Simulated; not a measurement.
# Energy profile

The step: C₂H₆BClO ([CH3][O][B]([CH3])[Cl]) → C₂H₅BO ([CH3][B]1[CH2][O]1) + HCl; bonds formed: B1–C4, Cl2–H5; bonds broken: B1–Cl2, C4–H5 (atoms numbered as in the saddle structure below).

B1  (-0.344, -0.027, -0.064)
Cl2  (0.676, -0.033, -2.177)
O3  (-1.249, 0.954, 0.080)
C4  (0.095, 1.490, 0.249)
H5  (0.824, 0.677, -0.856)
C6  (-0.181, -1.495, 0.393)
H7  (0.294, 2.309, -0.440)
H8  (0.359, 1.709, 1.282)
H9  (-0.868, -2.139, -0.162)
H10  (0.830, -1.870, 0.242)
H11  (-0.437, -1.574, 1.454)
(Å)

Electronic energies by CCSD(T) at an estimated basis limit (MP2 extrapolated from triple and quadruple zeta, plus CCSD(T) − MP2 in triple zeta), on PBE0-D4/def2-TZVP structures; C$_{2}$H$_{6}$BClO, singlet; no counterpoise correction. Program: an electronic-structure code. Basis: def2-TZVPP and def2-QZVPP. Cores are frozen in the correlated methods. Extrapolation: Hartree–Fock as exp(−7.88 √X), correlation as X^−2.97.

(1) Give the profile in kJ/mol, counted from the start structure. (An estimate is asked for; the value comes from the calculation.)

No T1 diagnostic of these runs exceeds 0.015.

Results:

(1) By the calculation:
```
                                                                                                                             point  kJ/mol
                                                                                                                   start structure     0.0
                                                                                                                            saddle   313.4
                                                                                                                     end structure   231.4
separated: C$_{2}$H$_{5}$BO (linked as [CH3][B]1[CH2][O]1; B1, O3, C4, C6, H7, H8, H9, H10, H11; singlet) + HCl (Cl2, H5; singlet)   243.5
```

For scale, one of the runs: CCSD(T)/def2-TZVPP, 250 basis functions, launched by `dft run in.yaml --threads 4 --pin off --events-out ev --progress --plain --max-ram 9574MiB`. Time: 3.3 min of wall clock on 4 CPU threads of an Intel Xeon; the host was shared. Peak host memory: 5.5 GiB.
